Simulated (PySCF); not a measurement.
C$_{4}$H$_{10}$N, doublet, at a GFN2-xTB geometry. Base run: CCSD(T)/STO-3G (PySCF).

The PySCF input:
```python
from pyscf import gto, scf, cc

mol = gto.M(
    atom='''
C     0.19015195    1.21024700   -0.90299999
C     0.03242255    0.04208387    0.08152079
C     0.52550450   -1.26421204   -0.61543363
C    -1.44634897   -0.16396132    0.45490665
N     0.77388566    0.15688990    1.26245358
H    -0.40178292    1.04011783   -1.79922751
H    -0.14568609    2.13415615   -0.43541975
H     1.23304723    1.32920529   -1.19355765
H     0.43150083   -2.09978383    0.07115875
H    -0.08013764   -1.44392391   -1.49952948
H     1.56825145   -1.15958780   -0.90388770
H    -1.52798287   -0.95846955    1.19019740
H    -1.84204757    0.74969235    0.89091934
H    -2.02909234   -0.42089903   -0.42560978
H     1.56635023    0.78631822    1.15981821
''',
    basis='sto-3g',
    spin=1,
    verbose=5,
)

mf = scf.UHF(mol)
mf.kernel()

mycc = cc.CCSD(mf)
mycc.kernel()
et = mycc.ccsd_t()
print('E(CCSD(T)) = %.10f' % (mycc.e_tot + et))
mf.analyze()
```

The base run was repeated with changes; each row names its change, and settings that it needs were set with it.

| change | ΔE vs base (kcal/mol) | MP2 correlation (Eh) | CC correlation without the perturbative part (Eh) | basis functions |
|---|---|---|---|---|
| base | 0.000 | -0.23507 | -0.31340 | 35 |
| cc.diis_space = 10 | 0.000 | -0.23507 | -0.31340 | 35 |
| cc.diis_space = 3 | 0.000 | -0.23507 | -0.31340 | 35 |
| cc.direct = True | 0.000 | -0.23507 | -0.31340 | 35 |
| method = cisd | 24.47 | - | - | 35 |
| cc.level_shift = 0.2 | 0.000 | -0.23507 | -0.31340 | 35 |
| density fitting = JK and correlation | -0.350 | -0.23500 | -0.31335 | 35 |
| cart = on | 0.000 | -0.23507 | -0.31340 | 35 |
| frozen = 5 | 1.19 | -0.23296 | -0.31153 | 35 |
| cc.conv_tol = 1e-9 | 0.000 | -0.23507 | -0.31340 | 35 |

Open shells are given as the SCF converged; they aren't shown to be the lowest states, and a large step between rows can be another state.
